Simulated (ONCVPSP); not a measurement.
## Building the ONCV potential for Os (Z = 76) (Wu-Cohen, scalar-relativistic).

ONCVPSP 4.0.1 was run on this input:

```
# ATOM AND REFERENCE CONFIGURATION
# atsym  z   nc   nv     iexc    psfile
  Os 76.00   10    5  -118130      upf
#
#   n    l    f
    1    0    2.00
    2    0    2.00
    2    1    6.00
    3    0    2.00
    3    1    6.00
    3    2   10.00
    4    0    2.00
    4    1    6.00
    4    2   10.00
    4    3   14.00
    5    0    2.00
    5    1    6.00
    5    2    6.00
    6    0    1.50
    6    1    0.50
#
# PSEUDOPOTENTIAL AND OPTIMIZATION
# lmax
    2
#
#   l,   rc,      ep,       ncon, nbas, qcut
    0    1.80    0.00    4    8    8.60
    1    2.00    0.00    5    8    8.50
    2    1.55    0.00    3    7    6.80
#
# LOCAL POTENTIAL
# lloc, lpopt,  rc(5),   dvloc0
    2    5    1.55    0.00
#
# VANDERBILT-KLEINMAN-BYLANDER PROJECTORs
# l, nproj, debl
    0    2    3.60
    1    3    3.10
    2    0    1.00
#
# MODEL CORE CHARGE
# icmod, fcfact, rcfact
    2    0.50    0.80
#
# LOG DERIVATIVE ANALYSIS
# epsh1, epsh2, depsh
   -5.00    5.00    0.04
#
# OUTPUT GRID
# rlmax, drl
    6.00    0.01
#
# TEST CONFIGURATIONS
# ncnf
    4
# nvcnf
#   n    l    f
    5
    5    0    2.00
    5    1    6.00
    5    2    6.00
    6    0    2.00
    6    1    0.00
#
    5
    5    0    2.00
    5    1    6.00
    5    2    6.00
    6    0    1.00
    6    1    0.00
#
    5
    5    0    2.00
    5    1    6.00
    5    2    6.00
    6    0    0.00
    6    1    0.00
#
    5
    5    0    2.00
    5    1    6.00
    5    2    4.00
    6    0    0.00
    6    1    0.00
#
```

Command:

```bash
oncvpsp.x < Os.dat > Os.out
```

The program printed (shortened: citation, most of the input echo, consistency checks and plot data are left out):

```
ONCVPSP  (Optimized Norm-Conservinng Vanderbilt PSeudopotential)
scalar-relativistic version 4.0.1

#   n    l    f        energy (Ha)
    1    0    2.00    -2.7148728E+03
    2    0    2.00    -4.7283847E+02
    2    1    6.00    -4.1173304E+02
    3    0    2.00    -1.1005698E+02
    3    1    6.00    -9.2117676E+01
    3    2   10.00    -7.2075533E+01
    4    0    2.00    -2.3246218E+01
    4    1    6.00    -1.7362515E+01
    4    2   10.00    -1.0059352E+01
    4    3   14.00    -1.9455479E+00
    5    0    2.00    -3.4003956E+00
    5    1    6.00    -1.9033589E+00
    5    2    6.00    -2.6262086E-01
    6    0    1.50    -2.5168511E-01
    6    1    0.50    -6.1696201E-02

Reference configufation results
  iterations    30
  all-electron total energy (Ha)   -1.72525753D+04

Begin loop to  construct optimized pseudo wave functions
and semi-local pseudopoentials for all angular momenta

Calculating optimized projector #   1

 for l=   0

    Fraction of norm inside rc  0.979032
    Optimizing pswf for qcut=   8.60 a_B^-1,  ecut=  36.99 Ha
    Residual kinetic energy error=  2.89D-08 Ha

    Energy error per electron        Cutoff
         Ha          eV             Ha
         0.01000     0.27211       16.18
         0.00100     0.02721       21.60
         0.00010     0.00272       25.95
         0.00001     0.00027       29.34

Calculating optimized projector #   2

 for l=   0

    Fraction of norm inside rc  0.107135
    Optimizing pswf for qcut=   8.60 a_B^-1,  ecut=  36.99 Ha
    Residual kinetic energy error=  4.30D-08 Ha

    Energy error per electron        Cutoff
         Ha          eV             Ha
         0.01000     0.27211       13.74
         0.00100     0.02721       20.73
         0.00010     0.00272       25.87
         0.00001     0.00027       29.81

   Wellstate for l =  1  n =  8
     eigenvalue =   3.0383
     asymptotic potential =   3.5383
     half-point radius =  3.8799

Calculating optimized projector #   1

 for l=   1

    Fraction of norm inside rc  0.963422
    Optimizing pswf for qcut=   8.50 a_B^-1,  ecut=  36.09 Ha
    Residual kinetic energy error=  1.20D-07 Ha

    Energy error per electron        Cutoff
         Ha          eV             Ha
         0.01000     0.27211        9.73
         0.00100     0.02721       19.67
         0.00010     0.00272       25.94
         0.00001     0.00027       30.03

Calculating optimized projector #   2

 for l=   1

    Fraction of norm inside rc  0.039482
    Optimizing pswf for qcut=   8.50 a_B^-1,  ecut=  36.09 Ha
    Residual kinetic energy error=  4.51D-08 Ha

    Energy error per electron        Cutoff
         Ha          eV             Ha
         0.01000     0.27211        6.77
         0.00100     0.02721        9.92
         0.00010     0.00272       21.55
         0.00001     0.00027       27.61

Calculating optimized projector #   3

 for l=   1

    Fraction of norm inside rc  0.132397
    Optimizing pswf for qcut=   8.50 a_B^-1,  ecut=  36.09 Ha
    Residual kinetic energy error=  3.67D-06 Ha

    Energy error per electron        Cutoff
         Ha          eV             Ha
         0.01000     0.27211       10.06
         0.00100     0.02721       23.29
         0.00010     0.00272       29.55
         0.00001     0.00027       34.19

Calculating optimized projector #   1

 for l=   2

    Fraction of norm inside rc  0.443020
    Optimizing pswf for qcut=   6.80 a_B^-1,  ecut=  23.14 Ha
    Residual kinetic energy error=  5.95D-06 Ha

    Energy error per electron        Cutoff
         Ha          eV             Ha
         0.01000     0.27211       12.94
         0.00100     0.02721       16.72
         0.00010     0.00272       19.89
         0.00001     0.00027       22.80

Construct Vanderbilt / Kleinmman-Bylander projectors

B matrix Hermiticity error, ll=   0
   1   2    4.9031E-04

  Orthonormal projector coefficients  5.9148E+00 -7.7777E-02

B matrix Hermiticity error, ll=   1
   1   2    1.5075E-04
   1   3    6.5047E-04
   2   3   -1.1694E-04

  Orthonormal projector coefficients  5.3846E+00  7.0857E-01 -3.7745E-02

Model core correction analysis
  based on d2Exc/dn_idn_j

d2excae - all-electron derivatives

   -2.799243D-02   -2.449340D-02   -1.192322D-02   -1.794922D-03
   -7.626649D-04
   -2.449342D-02   -2.434049D-02   -1.518157D-02   -2.747124D-03
   -8.323045D-04
   -1.192327D-02   -1.518159D-02   -1.753987D-02   -1.137751D-02
   -5.009509D-03
   -1.794976D-03   -2.747165D-03   -1.137518D-02   -2.419069D-02
   -1.898379D-02
   -7.626790D-04   -8.322606D-04   -5.007351D-03   -1.899680D-02
   -2.772688D-02

d2excps - pseudofunction derivatives with no core correction

   -4.821997D-02   -3.539113D-02   -1.484375D-02   -3.578282D-03
   -1.301223D-03
   -3.539248D-02   -3.183684D-02   -1.770480D-02   -3.661796D-03
   -1.176644D-03
   -1.484416D-02   -1.770498D-02   -1.875172D-02   -1.161294D-02
   -5.102197D-03
   -3.578872D-03   -3.661892D-03   -1.161062D-02   -2.435236D-02
   -1.901948D-02
   -1.301348D-03   -1.176627D-03   -5.100036D-03   -1.903247D-02
   -2.773624D-02

rms 2nd derivative error    5.452239E-03

amplitude prefactor, scale prefactor
   10.2676    1.1895

d2excps - pseudofunction derivatives with core correction

   -2.635052D-02   -2.364634D-02   -1.207537D-02   -1.790819D-03
   -7.317949D-04
   -2.364631D-02   -2.427289D-02   -1.570242D-02   -2.772521D-03
   -8.245148D-04
   -1.207540D-02   -1.570244D-02   -1.814558D-02   -1.142687D-02
   -5.014920D-03
   -1.790872D-03   -2.772568D-03   -1.142456D-02   -2.419599D-02
   -1.897465D-02
   -7.318071D-04   -8.244718D-04   -5.012759D-03   -1.898763D-02
   -2.771957D-02

rms 2nd derivative error    4.516551E-04

Pseudoatom total energy  -92.417574

Diagnostic tests using Vanderbilt-Kleinman-Bylander pseudopotentials
  1 or more projectors used as specified by nproj input data

   l    rcore       rmatch      e in        delta e   norm test  slope test

   0   1.8018974   1.8566069  -3.4003956  -0.0000032   1.0003659   1.0003432
   0   1.8018974   1.8566069  -0.2516851   0.0000012   1.0000179   1.0000209

   1   2.0067520   2.0676814  -1.9033589  -0.0000003   1.0001944   1.0001890
   1   2.0067520   2.0676814  -0.0616962   0.0000019   1.0000344   1.0000277
   1   2.0067520   2.0676814   3.0383038   0.0000370   1.0003286   1.0003286

   2   1.5516028   1.5987128  -0.2626209   0.0000037   1.0000043   1.0000189

 Testing for bound ghosts
   n   l    E NL Schr. Eq   E Basis Diag.   E Cutoff

   1   0       -3.400399       -3.400399     81.75
   2   0       -0.251684       -0.228149     81.75

   2   1       -1.903359       -1.903359     98.73
   3   1       -0.061694       -0.004943     98.73

 Testing for highly-localized positive-energy ghosts
       l    <radius>/rc     E Basis Diag.   E Cutoff

Test configuration 0

   n   l     f        eae           eps        diff
   1   0  2.0000-2714.87275842
   2   0  2.0000 -472.83846639
   2   1  6.0000 -411.73304149
   3   0  2.0000 -110.05698440
   3   1  6.0000  -92.11767611
   3   2 10.0000  -72.07553338
   4   0  2.0000  -23.24621824
   4   1  6.0000  -17.36251453
   4   2 10.0000  -10.05935235
   4   3 14.0000   -1.94554791
   5   0  2.0000   -3.40039558   -3.40039883   -3.25D-06
   5   1  6.0000   -1.90335889   -1.90335919   -2.95D-07
   5   2  6.0000   -0.26262086   -0.26261721    3.66D-06
   6   0  1.5000   -0.25168511   -0.25168390    1.20D-06
   6   1  0.5000   -0.06169620   -0.06169426    1.94D-06

    Total energies and differences
      AE_ref= -1.72525753D+04  AE_tst= -1.72525753D+04  dif=  0.00D+00
      PS_ref= -9.24175738D+01  PS_tst= -9.24175738D+01  dif=  5.83D-13
      PSP excitation error= -5.83D-13

Test configuration 1

   n   l     f        eae           eps        diff
   1   0  2.0000-2714.83823913
   2   0  2.0000 -472.80453456
   2   1  6.0000 -411.69911737
   3   0  2.0000 -110.02286781
   3   1  6.0000  -92.08356227
   3   2 10.0000  -72.04147060
   4   0  2.0000  -23.21200916
   4   1  6.0000  -17.32831682
   4   2 10.0000  -10.02518844
   4   3 14.0000   -1.91138297
   5   0  2.0000   -3.36604754   -3.36567161    3.76D-04
   5   1  6.0000   -1.86885010   -1.86875695    9.32D-05
   5   2  6.0000   -0.23078050   -0.23081424   -3.37D-05
   6   0  2.0000   -0.22784249   -0.22781206    3.04D-05

    Total energies and differences
      AE_ref= -1.72525753D+04  AE_tst= -1.72526684D+04  dif= -9.32D-02
      PS_ref= -9.24175738D+01  PS_tst= -9.25107502D+01  dif= -9.32D-02
      PSP excitation error=  1.93D-05

Test configuration 2

   n   l     f        eae           eps        diff
   1   0  2.0000-2715.13613852
   2   0  2.0000 -473.10018757
   2   1  6.0000 -411.99483130
   3   0  2.0000 -110.31888828
   3   1  6.0000  -92.37958586
   3   2 10.0000  -72.33731853
   4   0  2.0000  -23.50823094
   4   1  6.0000  -17.62450913
   4   2 10.0000  -10.32127553
   4   3 14.0000   -2.20746720
   5   0  2.0000   -3.66269281   -3.66339133   -6.99D-04
   5   1  6.0000   -2.16651591   -2.16673413   -2.18D-04
   5   2  6.0000   -0.52140600   -0.52136702    3.90D-05
   6   0  1.0000   -0.48528757   -0.48536118   -7.36D-05

    Total energies and differences
      AE_ref= -1.72525753D+04  AE_tst= -1.72523141D+04  dif=  2.61D-01
      PS_ref= -9.24175738D+01  PS_tst= -9.21563353D+01  dif=  2.61D-01
      PSP excitation error= -1.22D-04

Test configuration 3

   n   l     f        eae           eps        diff
   1   0  2.0000-2715.47362347
   2   0  2.0000 -473.43459903
   2   1  6.0000 -412.32933473
   3   0  2.0000 -110.65349528
   3   1  6.0000  -92.71419766
   3   2 10.0000  -72.67173600
   4   0  2.0000  -23.84297350
   4   1  6.0000  -17.95920363
   4   2 10.0000  -10.65581445
   4   3 14.0000   -2.54187961
   5   0  2.0000   -3.99700558   -3.99937424   -2.37D-03
   5   1  6.0000   -2.50118492   -2.50195662   -7.72D-04
   5   2  6.0000   -0.84383464   -0.84372985    1.05D-04

    Total energies and differences
      AE_ref= -1.72525753D+04  AE_tst= -1.72516912D+04  dif=  8.84D-01
      PS_ref= -9.24175738D+01  PS_tst= -9.15330575D+01  dif=  8.85D-01
      PSP excitation error= -4.99D-04

Test configuration 4

psatom: WARNING lschvkbb convergence error n,l,iter=   3   1   3
ea(ii),et,emin,emax -6.169426E-02 -6.786368E-02 -6.786368E-02 -6.786368E-02
run_config: WARNING for fully non-local PS atom, stg. 1
 WARNING no output for configuration 5
```

The run took about 5.8 s on one core of a shared server CPU.
